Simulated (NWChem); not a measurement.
Species: C₄H₄O₂; SMILES C=C=C1OCO1

```xyz
10

C      0.0000     0.0000     2.6489
C      0.0000     0.0000     1.3400
C      0.0000     0.0000     0.0379
O      0.0000     1.0292    -0.8972
C      0.0000     0.0000    -1.8953
O      0.0000    -1.0292    -0.8972
H      0.9236     0.0000     3.2314
H     -0.9236     0.0000     3.2314
H     -0.9092     0.0000    -2.5070
H      0.9092     0.0000    -2.5070
```
Atoms are numbered in this order, from 1.

Level: B3LYP/6-31G* (spherical d) (NWChem), optimised geometry, unscaled harmonic frequencies. 

**Question.** List the harmonic frequencies with IR intensities, and the thermochemistry.

**Answer.** 
```json
[
 {"frequency (cm⁻¹)": "153", "IR intensity (km/mol)": "12.2"},
 {"frequency (cm⁻¹)": "176", "IR intensity (km/mol)": "2.7"},
 {"frequency (cm⁻¹)": "222", "IR intensity (km/mol)": "0.4"},
 {"frequency (cm⁻¹)": "570", "IR intensity (km/mol)": "0.0"},
 {"frequency (cm⁻¹)": "572", "IR intensity (km/mol)": "0.0"},
 {"frequency (cm⁻¹)": "574", "IR intensity (km/mol)": "9.0"},
 {"frequency (cm⁻¹)": "652", "IR intensity (km/mol)": "21.7"},
 {"frequency (cm⁻¹)": "965", "IR intensity (km/mol)": "31.8"},
 {"frequency (cm⁻¹)": "980", "IR intensity (km/mol)": "13.9"},
 {"frequency (cm⁻¹)": "985", "IR intensity (km/mol)": "57.7"},
 {"frequency (cm⁻¹)": "1061", "IR intensity (km/mol)": "0.8"},
 {"frequency (cm⁻¹)": "1090", "IR intensity (km/mol)": "0.0"},
 {"frequency (cm⁻¹)": "1091", "IR intensity (km/mol)": "212.8"},
 {"frequency (cm⁻¹)": "1101", "IR intensity (km/mol)": "103.3"},
 {"frequency (cm⁻¹)": "1157", "IR intensity (km/mol)": "9.1"},
 {"frequency (cm⁻¹)": "1378", "IR intensity (km/mol)": "213.0"},
 {"frequency (cm⁻¹)": "1404", "IR intensity (km/mol)": "29.1"},
 {"frequency (cm⁻¹)": "1547", "IR intensity (km/mol)": "83.7"},
 {"frequency (cm⁻¹)": "1584", "IR intensity (km/mol)": "0.0"},
 {"frequency (cm⁻¹)": "2128", "IR intensity (km/mol)": "352.0"},
 {"frequency (cm⁻¹)": "3059", "IR intensity (km/mol)": "118.5"},
 {"frequency (cm⁻¹)": "3104", "IR intensity (km/mol)": "39.9"},
 {"frequency (cm⁻¹)": "3119", "IR intensity (km/mol)": "47.7"},
 {"frequency (cm⁻¹)": "3165", "IR intensity (km/mol)": "15.5"}
]
```

```json
{
 "zero_point_energy": "45.5 kcal/mol",
 "thermal correction to the enthalpy at 298.15 K (with zero-point energy)": "49.5 kcal/mol",
 "heat capacity Cv": "18.7 cal/(mol K)",
 "entropy at 298.15 K and 1 atm (symmetry number 2)": "73.3 cal/(mol K)",
 "dipole_moment": "0.81 D"
}
```

Rigid rotor and harmonic oscillator.
